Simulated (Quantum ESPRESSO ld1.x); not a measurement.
Q: The mean radii <r> (bohr) of the occupied orbitals of an atom or ion are listed with their occupations. Calculated with ld1.x of Quantum ESPRESSO 7.5: scalar-relativistic Kohn-Sham, LDA (Slater exchange, Perdew-Zunger correlation), spin-unpolarised, spherical densities, point nucleus.

orbital  occ.      <r>
1s          2  0.01432
2s          2  0.06019
2p          6  0.05563
3s          2   0.1553
3p          6   0.1588
3d         10   0.1442
4s          2   0.3373
4p          6   0.3618
4d         10   0.3759
4f         14   0.3748
5s          2   0.6944
5p          6   0.7681
5d          4   0.8675
6s          2    1.288

Name the element and its charge.

A: Z = 89, actinium, charge +15: Ac15+ in [Xe] 4f14 5d4 6s2. The 1s radius gives Z: for a bare nucleus <r> = (2 gamma + 1)/(2Z) with gamma = sqrt(1 - (Z/c)^2), 0.01416 bohr for Z = 89, and screening makes it slightly larger (0.01432 here). The occupations add up to 74, and the charge is Z minus that.

Cost: the run behind this took 0.7 s on one thread (processor not recorded).
